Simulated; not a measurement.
Consider the redistribution: `CB(F)O[SiH3]` + `O[SiH2]C(F)Cl` → `OB(F)O[SiH3]` + `C[SiH2]C(F)Cl`.

Program: an electronic-structure code. Geometries: PBE0-D4/def2-TZVP. ΔE: electronic, gas phase. CCSD(T)/CBS adds triple-zeta CCSD(T) − MP2 to the extrapolated MP2 energy (def2 sets, frozen cores). DFT in def2-TZVPP. Each species was taken in one conformer, which may not be the lowest.

```tsv
level	ΔE (kJ/mol)
PBE-D4	-30.8
MP2/def2-TZVPP	-27.8
```

(1) What does CCSD(T)/CBS give? (Best estimate.)

Largest T1 diagnostic among the species: 0.012.

Results:

(1) The calculation gave: -26.4 kJ/mol. The listed levels differ from it by -4.4, -1.4 kJ/mol.

CCSD(T)/CBS has its own doubt, a few kJ/mol and more with outer-core shells, so smaller differences from it don't rank the levels.

Wall-clock times of runs on species here: PBE0-D4/def2-TZVP vibrational analysis (2 runs), 2 to 4.2 min each. They ran on 2 to 4 threads of Arm Neoverse V1 (where recorded). Some shared hosts; development build.
